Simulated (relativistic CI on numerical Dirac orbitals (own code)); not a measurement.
## Electric-dipole transitions in Fr LXXIX

Calculated at this level of theory: Dirac-Coulomb-Breit CI, KLI orbitals optimised for each configuration, model QED, unscaled Slater integrals (own radial code, finite nucleus).

Configuration list (outside the closed core 1s2): 2s²2p⁵, 2s2p⁶, 2s²2p⁴3s, 2p⁶3s, 2s²2p⁴3p, 2p⁶3p, 2s²2p⁴3d, 2p⁶3d, 2s2p⁵3s, 2s2p⁵3p, 2s2p⁵3d, 2s²2p⁴4s, 2s²2p⁴4p, 2s²2p⁴4d, 2s²2p⁴4f, 2s²2p³3s². Levels of other configurations are missing.

| λ vac (Å) | Lower | Upper | A (s⁻¹) | log gf | S velocity/length |
| --- | --- | --- | --- | --- | --- |
| 0.7141 | 2s²2p⁵ ²P°1/2 [2] | 2s²2p⁴4d ²D3/2 [175] | 1.72e+15 | -0.28 | 0.98 |
| 0.7155 | 2s²2p⁵ ²P°3/2 [1] | 2s²2p⁴4d ²P3/2 [106] | 1.45e+15 | -0.35 | 0.98 |
| 0.7155 | 2s²2p⁵ ²P°3/2 [1] | 2s²2p⁴4d ²D5/2 [105] | 1.39e+15 | -0.19 | 0.98 |
| 0.7746 | 2s²2p⁵ ²P°1/2 [2] | 2s²2p⁴3d ²D3/2 [130] | 2.74e+15 | -0.01 | 0.99 |
| 0.7769 | 2s²2p⁵ ²P°3/2 [1] | 2s²2p⁴3d ²D3/2 [55] | 3.61e+15 | 0.12 | 0.99 |
| 0.7773 | 2s²2p⁵ ²P°3/2 [1] | 2s²2p⁴3d ²F5/2 [54] | 2.76e+15 | 0.18 | 0.99 |
| 0.7774 | 2s²2p⁵ ²P°3/2 [1] | 2s²2p⁴3d ⁴P1/2 [53] | 3.62e+15 | -0.18 | 0.98 |
| 0.7782 | 2s2p⁶ ²S1/2 [3] | 2s2p⁵3d ⁴D°1/2 [140] | 3.52e+15 | -0.19 | 0.99 |
| 0.7785 | 2s2p⁶ ²S1/2 [3] | 2s2p⁵3d ²P°3/2 [139] | 3.30e+15 | 0.08 | 0.99 |
| 0.7787 | 2s²2p⁵ ²P°3/2 [1] | 2s²2p⁴3d ⁴F5/2 [51] | 8.54e+14 | -0.33 | 0.99 |
| 0.8037 | 2s²2p⁵ ²P°3/2 [1] | 2s2p⁵3p ²D5/2 [38] | 1.02e+15 | -0.23 | 0.99 |
| 0.9394 | 2s²2p⁵ ²P°3/2 [1] | 2s²2p⁴3d ²D5/2 [25] | 2.01e+15 | 0.20 | 0.99 |
| 0.9399 | 2s²2p⁵ ²P°1/2 [2] | 2s²2p⁴3d ²P1/2 [63] | 5.90e+15 | 0.19 | 0.98 |
| 0.9403 | 2s²2p⁵ ²P°1/2 [2] | 2s²2p⁴3d ²D3/2 [62] | 5.63e+15 | 0.48 | 0.99 |
| 0.9410 | 2s2p⁶ ²S1/2 [3] | 2s2p⁵3d ²P°3/2 [87] | 4.19e+15 | 0.35 | 0.99 |
| 0.9428 | 2s²2p⁵ ²P°3/2 [1] | 2s²2p⁴3d ²P3/2 [24] | 3.96e+15 | 0.32 | 0.98 |
| 0.9429 | 2s²2p⁵ ²P°3/2 [1] | 2s²2p⁴3d ²D5/2 [23] | 3.38e+15 | 0.43 | 0.99 |
| 0.9464 | 2s2p⁶ ²S1/2 [3] | 2s2p⁵3d ²P°1/2 [82] | 5.65e+15 | 0.18 | 0.99 |
| 0.9484 | 2s2p⁶ ²S1/2 [3] | 2s2p⁵3d ²D°3/2 [81] | 1.66e+15 | -0.05 | 0.99 |
| 2.3220 | 2s²2p⁴3p ²D°5/2 [8] | 2s²2p⁴4d ²F7/2 [96] | 2.04e+14 | 0.12 | 0.98 |
| 2.7054 | 2s²2p⁴3p ²F°7/2 [45] | 2s²2p⁴4d ²G9/2 [172] | 2.71e+14 | 0.47 | 0.99 |
| 2.7091 | 2s²2p⁴3p ⁴D°7/2 [10] | 2s²2p⁴4d ⁴F9/2 [102] | 2.72e+14 | 0.48 | 0.99 |
| 2.7094 | 2s²2p⁴3p ²D°5/2 [11] | 2s²2p⁴4d ²F7/2 [103] | 2.11e+14 | 0.27 | 0.99 |
| 2.7151 | 2s²2p⁴3p ²P°3/2 [14] | 2s²2p⁴4d ²D5/2 [117] | 2.40e+14 | 0.20 | 0.99 |
| 2.7910 | 2s²2p⁴3d ²G7/2 [52] | 2s²2p⁴4f ²H°9/2 [181] | 5.36e+14 | 0.80 | 1.00 |
| 2.7945 | 2s²2p⁴3d ⁴D3/2 [15] | 2s²2p⁴4f ⁴D°3/2 [110] | 2.99e+14 | 0.15 | 0.99 |
| 2.7951 | 2s²2p⁴3d ⁴D3/2 [15] | 2s²2p⁴4f ²F°5/2 [109] | 3.04e+14 | 0.33 | 0.99 |
| 2.7960 | 2s²2p⁴3d ²D3/2 [19] | 2s²2p⁴4f ²F°5/2 [118] | 5.25e+14 | 0.57 | 1.00 |
| 2.7963 | 2s²2p⁴3d ⁴D5/2 [17] | 2s²2p⁴4f ²F°5/2 [109] | 2.35e+14 | 0.22 | 0.99 |
| 2.7968 | 2s²2p⁴3d ⁴D5/2 [17] | 2s²2p⁴4f ²G°7/2 [108] | 4.05e+14 | 0.58 | 1.00 |
| 2.7968 | 2s²2p⁴3d ²F7/2 [16] | 2s²2p⁴4f ²G°9/2 [107] | 5.33e+14 | 0.80 | 1.00 |
| 2.7986 | 2s²2p⁴3d ⁴F5/2 [51] | 2s²2p⁴4f ⁴G°7/2 [178] | 4.58e+14 | 0.63 | 1.00 |
| 2.8898 | 2s²2p⁴3d ⁴D7/2 [56] | 2s²2p⁴4f ⁴G°9/2 [186] | 5.28e+14 | 0.82 | 1.00 |
| 2.8914 | 2s²2p⁴3d ²G9/2 [59] | 2s²2p⁴4f ²H°11/2 [189] | 5.49e+14 | 0.92 | 1.00 |
| 2.8941 | 2s²2p⁴3d ²F7/2 [20] | 2s²2p⁴4f ²G°9/2 [113] | 4.83e+14 | 0.78 | 1.00 |
| 2.8946 | 2s²2p⁴3d ⁴F9/2 [21] | 2s²2p⁴4f ⁴G°11/2 [112] | 5.49e+14 | 0.92 | 1.00 |
| 2.8971 | 2s²2p⁴3d ²D5/2 [60] | 2s²2p⁴4f ²F°7/2 [193] | 3.94e+14 | 0.60 | 1.00 |
| 2.8991 | 2s²2p⁴3d ²F5/2 [58] | 2s²2p⁴4f ⁴D°7/2 [188] | 4.74e+14 | 0.68 | 1.00 |
| 2.9022 | 2s²2p⁴3d ²F7/2 [61] | 2s²2p⁴4f ²G°9/2 [192] | 4.61e+14 | 0.76 | 1.00 |
| 2.9040 | 2s²2p⁴3d ²D5/2 [25] | 2s²2p⁴4f ²F°7/2 [119] | 5.42e+14 | 0.74 | 1.00 |
| 2.9042 | 2s²2p⁴3d ²P1/2 [22] | 2s²2p⁴4f ²D°3/2 [115] | 3.73e+14 | 0.28 | 0.99 |
| 2.9247 | 2s²2p⁴3d ²P3/2 [24] | 2s²2p⁴4f ²D°5/2 [116] | 3.73e+14 | 0.46 | 1.00 |
| 2.9248 | 2s²2p⁴3d ²D5/2 [23] | 2s²2p⁴4f ²F°7/2 [114] | 4.11e+14 | 0.62 | 1.00 |
| 12.093 | 2s²2p⁴3p ²D°5/2 [8] | 2s²2p⁴3d ²F7/2 [16] | 5.61e+12 | -0.01 | 1.07 |
| 12.107 | 2s²2p⁴3s ⁴P5/2 [4] | 2s²2p⁴3p ⁴D°7/2 [10] | 8.02e+12 | 0.15 | 1.05 |

Terms are leading LS components. Brackets give the number of a level in order of energy, since labels repeat. The list gives strong lines, with weight on those to low levels, among the lowest 193 of 205 levels, so that lines to higher ones, which can be the strongest, are missing. Levels whose partners in the same complex of configurations lie outside the list can be far off, and so can their lines. Rates are taken at the computed energies, electric ones in the length gauge. A velocity-to-length ratio far from 1 marks an uncertain rate.

At this charge energies of transitions that change n are usually good to better than 1 %, and those within a shell (Δn = 0) to a few per cent.

LS names give the leading component of a level, which can be under half, so a name can repeat, a term be missing and a line seem to break the LS rules.

The run behind this took 0.73 s (wall time) on one thread (processor not recorded).
